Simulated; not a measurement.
Molecule: SnI, charge 1, multiplicity 1. SMILES: [I][Sn+]

Atoms: Sn1, I2. Bonds: Sn1-I2.

Optimised bond lengths (Å) and angles (degrees) at several levels: SVWN5/def2-TZVP with the program; r2SCAN/def2-TZVP with the program; PBE0/def2-TZVP with the program.

```
coordinate  SVWN5/def2-TZVP  r2SCAN/def2-TZVP  PBE0/def2-TZVP
----------  ---------------  ----------------  --------------
Sn1-I2                    ?             2.596           2.592
```

Question: Complete the blanks.

Answer: 
- Sn1-I2, SVWN5/def2-TZVP: 2.578
